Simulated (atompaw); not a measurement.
**Logarithmic derivatives: radium (Ra), PAW (atompaw)**

* Element: radium
* Generator: atompaw 4.2.0.5
* Type: PAW
* Functional: PBE
* Relativity: scalar-relativistic
* Frozen core: [Xe] 4f14 5d10
* Valence charge: 10
* Reference configuration: 6s2 6p6 6d0 7s0 7p0 (charge +2)
* Partial waves: 6s (bound): rc 2.75 bohr; 7s (bound, empty): rc 3.00 bohr; 6p (bound): rc 3.00 bohr; 7p (bound, empty): rc 3.00 bohr; 6d (bound, empty): rc 3.00 bohr; 6d channel at 3.8 Ry: rc 3.00 bohr
* Local potential: bessel scheme, radius 2.05 bohr
* Core correction: smooth core density matched at 3.00 bohr
* Augmentation charge: sinc compensation charge, radius 2.20 bohr; PAW radius 3.00 bohr; waves and projectors: custom rrkj gramschmidtortho

The phase is arctan(r·u′/u) with u = r·R(r), unwrapped; energies in Ry, scanned from -5 to 5 Ry. A pole is an energy at which the radial function vanishes at the test radius. The pseudo phase is shifted by a multiple of π to meet the all-electron one at the reference energy, and phase errors are pseudo minus all-electron; the curves can meet again beyond the range given. Levels narrower than the energy grid can be missing from the lists of poles.

```json
{"channel": "s", "radius (bohr)": "3.02", "reference energy (Ry)": "-0.93", "poles, all-electron": "-3.33, 2.50", "poles, pseudo": "-3.33, 2.48", "unbroken range about the reference energy with phases within 0.05 rad": "below 3.8", "phase error 1 Ry above the reference energy (rad)": "+0.004"}
{"channel": "p", "radius (bohr)": "3.02", "reference energy (Ry)": "-0.63", "poles, all-electron": "-1.67, 4.29", "poles, pseudo": "-1.67, 4.86", "unbroken range about the reference energy with phases within 0.05 rad": "below 0.8", "phase error 1 Ry above the reference energy (rad)": "+0.006"}
{"channel": "d", "radius (bohr)": "3.02", "reference energy (Ry)": "-0.86", "poles, all-electron": "0.53", "poles, pseudo": "0.51", "unbroken range about the reference energy with phases within 0.05 rad": "the whole range", "phase error 1 Ry above the reference energy (rad)": "-0.003"}
```

Phases in the s channel:

| E (Ry) | all-electron | pseudo |
| --- | --- | --- |
| -5.00 | 1.366 | 1.367 |
| -4.76 | 1.353 | 1.353 |
| -4.52 | 1.334 | 1.334 |
| -4.28 | 1.306 | 1.306 |
| -4.04 | 1.254 | 1.254 |
| -3.80 | 1.101 | 1.101 |
| -3.56 | -0.731 | -0.730 |
| -3.32 | -1.577 | -1.577 |
| -3.08 | -1.685 | -1.685 |
| -2.84 | -1.735 | -1.735 |
| -2.60 | -1.770 | -1.770 |
| -2.36 | -1.802 | -1.802 |
| -2.12 | -1.835 | -1.834 |
| -1.88 | -1.872 | -1.872 |
| -1.64 | -1.919 | -1.919 |
| -1.40 | -1.981 | -1.981 |
| -1.16 | -2.070 | -2.070 |
| -0.92 | -2.211 | -2.211 |
| -0.68 | -2.454 | -2.454 |
| -0.44 | -2.894 | -2.892 |
| -0.20 | -3.503 | -3.498 |
| 0.04 | -3.970 | -3.965 |
| 0.28 | -4.230 | -4.226 |
| 0.52 | -4.378 | -4.375 |
| 0.76 | -4.471 | -4.468 |
| 1.00 | -4.535 | -4.532 |
| 1.24 | -4.581 | -4.579 |
| 1.48 | -4.616 | -4.614 |
| 1.72 | -4.645 | -4.644 |
| 1.96 | -4.669 | -4.668 |
| 2.20 | -4.690 | -4.689 |
| 2.44 | -4.708 | -4.709 |
| 2.68 | -4.725 | -4.728 |
| 2.92 | -4.741 | -4.746 |
| 3.16 | -4.757 | -4.766 |
| 3.40 | -4.772 | -4.789 |
| 3.64 | -4.788 | -4.819 |
| 3.88 | -4.805 | -4.866 |
| 4.12 | -4.824 | -4.967 |
| 4.36 | -4.844 | -5.494 |
| 4.60 | -4.869 | -7.504 |
| 4.84 | -4.898 | -7.748 |

Run time: the atompaw run behind this needed 6.5 s of wall time on one thread (processor not recorded).
